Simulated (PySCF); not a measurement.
## Spinor energies of No¹⁰⁰⁺ (nobelium, charge +100)

Start: 1s2. Calculated with PySCF 2.14 in an uncontracted even-tempered set (14 s from 460 bohr⁻², ratio 2.4; 12 p from 600 bohr⁻², ratio 2.4; 3 d from 1900 bohr⁻², ratio 2.6; 3 f from 2800 bohr⁻², ratio 2.6): generalised Hartree-Fock with the X2C-1e Hamiltonian and a Gaussian nucleus; one run each with spin-orbit coupling (SO) switched off, then screened by Boettger's factors, then bare.

```csv
spinor shell,electrons,"ε, spin-free (eV)","ε, screened SO (eV)","ε, bare SO (eV)",weight of nominal j (screened SO),"rms radius, screened SO (bohr)"
1s1/2,2,-166634.3,-166634.3,-166634.3,1.000,0.0128
```

```
   quantity     spin-free   screened SO       bare SO
E (hartree)  -12341.32648  -12341.32648  -12341.32648
        M_J             0             0             0
       ⟨J²⟩         0.000         0.000         0.000
       ⟨L²⟩         0.000         0.000         0.000
       ⟨S²⟩         0.000         0.000         0.000
```

Breit and QED terms are absent; they matter most for the inner s and p1/2 levels.

Densities and radii are taken from the X2C orbitals without a picture-change correction, which distorts them close to the nucleus.

Without spin-orbit coupling the j labels of p, d and f shells carry no meaning; the spin-free column gives the mean over the occupied spinors of each nl shell.
